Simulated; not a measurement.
Reactions of C2H8BFSi, SMILES `CC([SiH3])BF`.

Computed with an electronic-structure code on PBE0-D4/def2-TZVP structures; ΔE is electronic, products minus reactants. CCSD(T)/CBS is the MP2 limit (def2-TZVPP, def2-QZVPP) plus CCSD(T) − MP2 in def2-TZVPP, frozen cores. This one scheme is used for every species, atoms too. Functionals use def2-TZVPP. No spin–orbit coupling; open shells (•) take unrestricted orbitals. Spin–orbit coupling would lower the free atoms: a little for B, C, F, Si. One conformer a species, not always the lowest.

```csv
reaction,HF/CBS(def2) (kcal/mol),ωB97M-V (kcal/mol),PBE-D4 (kcal/mol),r2SCAN-D4 (kcal/mol),CCSD(T)/CBS(def2) (kcal/mol)
`CC([SiH3])BF` + H₂O → `OC([SiH3])BF` + CH₄,12.8,13.7,12.2,12.6,15.9
`CC([SiH3])BF` + `OCF` → `FBOCF` + `CC[SiH3]`,-33.5,-28.8,-27.2,-28.9,-28.6
`CC([SiH3])BF` → `CB(C)[SiH2]F`,-3.4,-2.2,-3.8,-4.2,-3.2
`CC([SiH3])BF` → `FBC[SiH3]` + `[CH2]` (triplet),64.1,101.2,102.2,94.9,100.7
`CC([SiH3])BF` + `BOCN` → `NCBF` + `BOC(C)[SiH3]`,11.8,12.7,12.7,13.2,12.5
`CC([SiH3])BF` + `BO` → `BOC(C)[SiH3]` + `BF`,23.0,26.2,26.1,26.8,25.9
`CC([SiH3])BF` → B• + 2 C• + F• + 8 H• + Si•,894.4,1160.1,1167.4,1160.1,1154.8
`CC([SiH3])BF` → `B[Si](C)(C)F`,-2.4,0.0,0.6,-1.0,-1.4
`CC([SiH3])BF` + CH₃OH → `COBF` + `CC[SiH3]`,-36.6,-32.6,-31.5,-33.0,-32.3
`CC([SiH3])BF` → `BC[SiH](C)F`,-14.1,-13.0,-10.6,-13.3,-13.3
```

Largest T1 diagnostic: 0.014, for B•.

Wall-clock times of runs on species here (3 to 14 atoms): PBE-D4/def2-TZVPP single point (19 runs), 0.25 to 4.2 s each; PBE0-D4/def2-TZVP vibrational analysis (15 runs), 0.8 s to 2.9 min each. They ran on 2 to 4 threads of various AMD EPYC, Arm Neoverse and Intel Xeon processors (where recorded). Some hosts were shared, so the times are rough. The program was a development build.
